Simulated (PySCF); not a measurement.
# B3H11BrN3

The system: B3H11BrN3, a molecule; neutral, singlet. The structure was relaxed in the gas phase by PBE0-D3(BJ)/def2-SVP. No frequency run checks that it is a minimum.

SMILES: Br[BH-]1[NH2+][BH2-][NH2+][BH2-][NH2+]1

```xyz
18

N     0.986    1.052   -0.138
B     1.517   -0.441   -0.263
N     0.534   -1.363    0.561
B    -1.010   -1.234    0.252
N    -1.387    0.306    0.349
B    -0.515    1.292   -0.488
Br   -0.992    3.188    0.095
H     1.537    1.613   -0.789
H     1.200    1.452    0.779
H     1.471   -0.769   -1.434
H     2.642   -0.500    0.217
H     0.714   -1.285    1.564
H     0.790   -2.324    0.335
H    -1.654   -1.852    1.090
H    -1.212   -1.608   -0.889
H    -1.435    0.621    1.322
H    -2.346    0.396    0.012
H    -0.712    1.143   -1.672
```
Atom numbers follow the order of the file, from 1.

Shieldings: GIAO PBE0/pcSseg-1. Shifts are against computed references at the same level: H TMS (σ 31.27 ppm). Core levels by delta-SCF with SCAN, pcX-2 on the ionised atom and pcseg-1 elsewhere, spin-free X2C; from the vacuum level, for chosen atoms.

(1) Give the shieldings and core levels atom by atom.

(2) By CAM-B3LYP/def2-SVPD (TDDFT singlets, Tamm-Dancoff triplets, ionisation by delta-SCF), where does absorption start, and what does vertical ionisation take?

Results:

(1) 
| atoms | bonded to | σ (ppm) | δ (ppm) | core level (eV) |
| --- | --- | --- | --- | --- |
| N1 N5 | 2 B + 2 H | 197.8 | - | 1s 406.66 |
| B2 B4 | 2 N + 2 H | 116.8 | - | 1s 195.22 |
| N3 | 2 B + 2 H | 220.7 | - | 1s 406.59 |
| B6 | 1 Br + 2 N + 1 H | 107.6 | - | 1s 196.41 |
| Br7 | 1 B | 2536.8 | - | - |
| H8 H17 | 1 N | 28.81 | 2.46 | - |
| H9 H16 | 1 N | 29.48 | 1.79 | - |
| H10 H15 | 1 B | 28.58 | 2.69 | - |
| H11 H14 | 1 B | 28.60 | 2.66 | - |
| H12 | 1 N | 29.65 | 1.62 | - |
| H13 | 1 N | 29.53 | 1.74 | - |
| H18 | 1 B | 27.60 | 3.66 | - |

Values are those of this one static structure; atoms that internal rotation interchanges would show their mean in an NMR spectrum.

(2) The lowest singlet lies at 6.68 eV (f 0.048), the strongest of the first 6 at 7.20 eV (f 0.051), the lowest triplet at 6.44 eV; vertical ionisation takes 9.97 eV.

Shieldings and excitations lack spin-orbit coupling, which matters at and next to atoms heavier than Zn.

Run times: 3 timed runs behind this (inputs of 18 atoms) took 35 s to 6.5 min of wall time each, on one thread of Arm Neoverse V1. For example: PBE0/pcSseg-1 NMR shielding, 35 s; TDDFT CAM-B3LYP/def2-SVPD, 6.5 min. This isn't a like-for-like benchmark. The hosts were shared, so the times are rough.
